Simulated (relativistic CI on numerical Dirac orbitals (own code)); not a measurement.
## Calculated levels, Rf¹⁰³⁺

Computed by Dirac equation for one electron, model QED (radiative potential, 1s self-energy scaled to tabulated hydrogen-like ionisation energies) (own radial code, finite nucleus).

Configuration list: 1s, 2s, 2p, 3s, 3p, 3d, 4s, 4p, 4d, 4f, 5s, 5p, 5d, 5f, 5g, 6s, 6p, 6d. Levels of other configurations are missing.

The lowest level is 1s 2S_1/2, with 100 % of that term; Hund's rules for 1s give 2S with J = 1/2, in agreement.

```
No.  Configuration  Term    J   E (Ry)    %  Landé g  Lifetime (s)
  1             1s    2S  1/2      0.0  100    1.542              
  2             2p   2P°  1/2   9591.2  100    0.544      1.29e-17
  3             2s    2S  1/2   9604.7  100    1.881              
  4             2p   2P°  3/2  10212.0  100    1.254      1.62e-17
  5             3p   2P°  1/2  11570.4  100    0.614      4.96e-17
  6             3s    2S  1/2  11574.4  100    1.951      4.23e-16
  7             3d    2D  3/2  11755.2  100    0.764      1.01e-16
  8             3p   2P°  3/2  11755.6  100    1.298      5.05e-17
  9             3d    2D  5/2  11798.0  100    1.167      1.26e-16
 10             4p   2P°  1/2  12234.1  100    0.638      1.23e-16
 11             4s    2S  1/2  12235.7  100    1.974      6.97e-16
 12             4d    2D  3/2  12310.6  100    0.779      2.26e-16
 13             4p   2P°  3/2  12310.8  100    1.314      1.16e-16
 14             4f   2F°  5/2  12328.8  100    0.838      5.54e-16
 15             4d    2D  5/2  12328.9  100    1.182      2.85e-16
 16             4f   2F°  7/2  12337.4  100    1.125      5.96e-16
 17             5p   2P°  1/2  12529.6  100    0.648      2.46e-16
 18             5s    2S  1/2  12530.4  100    1.985      1.18e-15
 19             5d    2D  3/2  12568.1  100    0.787      4.29e-16
 20             5p   2P°  3/2  12568.2  100    1.321      2.23e-16
 21             5f   2F°  5/2  12577.4  100    0.845      1.05e-15
 22             5d    2D  5/2  12577.5  100    1.188      5.43e-16
 23             5g    2G  7/2  12581.8  100    0.877      1.89e-15
 24             5f   2F°  7/2  12581.8  100    1.131      1.13e-15
 25             5g    2G  9/2  12584.4  100    1.100      1.96e-15
 26             6p   2P°  1/2  12685.5  100    0.654      4.33e-16
 27             6s    2S  1/2  12686.0  100    1.990      1.89e-15
 28             6d    2D  3/2  12707.5  100    0.791      7.29e-16
 29             6p   2P°  3/2  12707.5  100    1.325      3.82e-16
 30             6d    2D  5/2  12712.9  100    1.192      9.23e-16
```

Energies count from the lowest computed level; ° marks odd parity; lifetimes are radiative, by E1, M1, E2, M2 decay to levels of this space only; some are left blank where a channel outside the calculation adds to the decay or the decay crosses a small, uncertain gap.

Run time: a run of the calculation behind this took 1.5 s of wall time on one thread (processor not recorded).
